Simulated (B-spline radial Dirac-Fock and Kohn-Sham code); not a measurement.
EELS cross sections of the Lv M4 edge

System: neutral livermorium, configuration [Rn] 5f14 6d10 7s2 7p4 (predicted ground configuration). Model: the first Born approximation with generalised oscillator strengths from a Dirac-Hartree-Slater potential (longitudinal and transverse terms; continuum final states only, so no white lines or fine structure). Program: a B-spline atomic structure program. The edge is taken at 7357.6 eV (orbital energy of the model).

Partial cross sections σ(β, Δ) in barn, integrated over a window Δ above the edge and up to the collection semi-angle β, for parallel illumination:

| E₀ (kV) | β (mrad) | Δ = 25 eV | Δ = 50 eV | Δ = 100 eV | Δ = 200 eV | Δ = 300 eV |
| --- | --- | --- | --- | --- | --- | --- |
| 60 | 5 | 0.0136 | 0.0300 | 0.0612 | 0.119 | 0.173 |
| 60 | 20 | 0.209 | 0.462 | 0.944 | 1.84 | 2.67 |
| 60 | 100 | 2.83 | 6.28 | 13.0 | 25.5 | 37.3 |
| 80 | 5 | ? | ? | ? | ? | ? |
| 80 | 10 | 0.0758 | 0.167 | 0.341 | 0.664 | 0.965 |
| 80 | 50 | 1.36 | 3.01 | 6.17 | 12.1 | 17.6 |
| 100 | 100 | 3.20 | 7.10 | 14.7 | 28.9 | 42.3 |
| 120 | 10 | 0.121 | 0.267 | 0.543 | 1.06 | 1.54 |
| 120 | 100 | 3.24 | 7.18 | 14.9 | 29.3 | 42.9 |
| 200 | 10 | 0.220 | 0.485 | 0.983 | 1.91 | 2.78 |
| 200 | 20 | 0.723 | 1.60 | 3.24 | 6.34 | 9.23 |
| 300 | 10 | 0.368 | 0.812 | 1.64 | 3.20 | 4.66 |
| 300 | 20 | 1.03 | 2.27 | 4.63 | 9.05 | 13.2 |
| 300 | 50 | 2.31 | 5.12 | 10.5 | 20.7 | 30.4 |

Question: Give the row for 80 kV and 5 mrad.

Answer: 0.0192 b for 25 eV, 0.0424 b for 50 eV, 0.0864 b for 100 eV, 0.168 b for 200 eV, 0.244 b for 300 eV.

Values without a named source are computed, but for edge energies of neutral atoms, which are taken from tables.
